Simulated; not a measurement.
A set of 12 reactions (carbene extrusion), with CCSD(T)/CBS values in kJ/mol:

```tsv
reaction	ΔE
`FCB1N[SiH2]1` → `[CH2]` (triplet) + `FB1N[SiH2]1`	260.7
`C/C(O)=C(\C)Cl` → `[CH2]` (triplet) + `C/C(Cl)=C\O`	471.1
`C[O][Sn]([OH])([F])[Cl]` → `[CH2]` (triplet) + `[OH][Sn]([OH])([F])[Cl]`	377.8
`COC#N` → `[CH2]` (triplet) + `N#CO`	395.8
`[OH][AlH][CH2]N[SiH3]` → `[CH2]` (triplet) + `[OH][AlH][NH][SiH3]`	278.6
`C[OH+][InH3-]` → `[CH2]` (triplet) + `[OH2+][InH3-]`	386.3
`C#CC[SiH2]C` → `C#CC[SiH3]` + `[CH2]` (triplet)	481.0
`C[C@H]1C[Si@H]1Cl` → `Cl[SiH]1CC1` + `[CH2]` (triplet)	437.5
`CC(=O)O[SiH3]` → `O=CO[SiH3]` + `[CH2]` (triplet)	466.8
`CNCN` → `[CH2]` (triplet) + `NCN`	407.2
`BN(C)[SiH2]F` → `BN[SiH2]F` + `[CH2]` (triplet)	401.1
`FB(F)C[SiH3]` → `[CH2]` (triplet) + `FB(F)[SiH3]`	519.0
```

Gas-phase electronic energies from the program, PBE0-D4/def2-TZVP geometries. CCSD(T)/CBS is the MP2 limit (def2-TZVPP, def2-QZVPP) plus CCSD(T) − MP2 in def2-TZVPP, frozen cores. This one scheme is used for every species. Double bonds are as drawn, so ΔE can hold a change between cis and trans. DFT in def2-TZVPP. B3LYP here is the variant with VWN-RPA as its local correlation; programs differ in this. Triplets are unrestricted, without spin–orbit coupling. def2 core potentials past Kr. For In, Sn outer-core shells are correlated without core-valence functions, which leaves a few kJ/mol of doubt a bond. One conformer a species, not always the lowest.

Task: Give the mean, mean absolute and largest difference (level minus CCSD(T)/CBS, kJ/mol) for: PBE-D4, PBE0-D4, B3LYP-D4, ωB97X-V, ωB97M-V, B2PLYP, r2SCAN, SCS-MP2/def2-TZVPP, CCSD(T)/def2-TZVPP, MP2/def2-QZVPP, SCS-MP2/def2-QZVPP, HF/CBS(def2), MP2/CBS(def2), CCSD/CBS(def2). (Estimate.)

Result: The calculation gave: 
| level | mean | mean absolute | largest |
| --- | --- | --- | --- |
| PBE-D4 | 8.3 | 8.8 | 23.2 |
| PBE0-D4 | -0.9 | 3.0 | 9.4 |
| B3LYP-D4 | -5.2 | 5.2 | -10.6 |
| ωB97X-V | 12.4 | 12.4 | 16.8 |
| ωB97M-V | 4.0 | 4.0 | 8.6 |
| B2PLYP | -9.4 | 9.4 | -13.4 |
| r2SCAN | -22.8 | 22.8 | -26.2 |
| SCS-MP2/def2-TZVPP | 1.7 | 2.6 | 5.3 |
| CCSD(T)/def2-TZVPP | -11.1 | 11.1 | -12.8 |
| MP2/def2-QZVPP | 6.8 | 6.8 | 14.6 |
| SCS-MP2/def2-QZVPP | 9.3 | 9.3 | 12.7 |
| HF/CBS(def2) | -146.6 | 146.6 | -164.5 |
| MP2/CBS(def2) | 11.5 | 11.5 | 19.6 |
| CCSD/CBS(def2) | -11.5 | 11.5 | -13.6 |

The largest T1 diagnostic in the set is 0.016, for `O=CO[SiH3]` (customary mark 0.02).

CCSD(T)/CBS is a level of theory with its own doubt, and the functionals carry their triple-zeta basis error, so these figures describe this set and don't rank the functionals.

Wall times of runs on species here (3 to 13 atoms): PBE-D4/def2-TZVPP single point (25 runs), 0.5 to 6.5 s each on 2 to 4 threads, plus one NVIDIA H100 GPU for 2 of the runs; wB97X-V/def2-TZVPP single point (25 runs), 0.96 to 12 s each on 2 to 4 threads, plus one NVIDIA H100 GPU for 2 of the runs; MP2/def2-QZVPP single point (23 runs), 4.2 to 38 s each on 2 to 4 threads, plus one NVIDIA H100 GPU for 2 of the runs; PBE0-D4/def2-TZVP vibrational analysis (17 runs), 1.9 s to 2.9 min each on 2 to 4 threads. They ran on various AMD EPYC, Arm Neoverse and Intel Xeon processors (where recorded). Some hosts and some GPUs were shared, so the times are rough. The program was a development build.
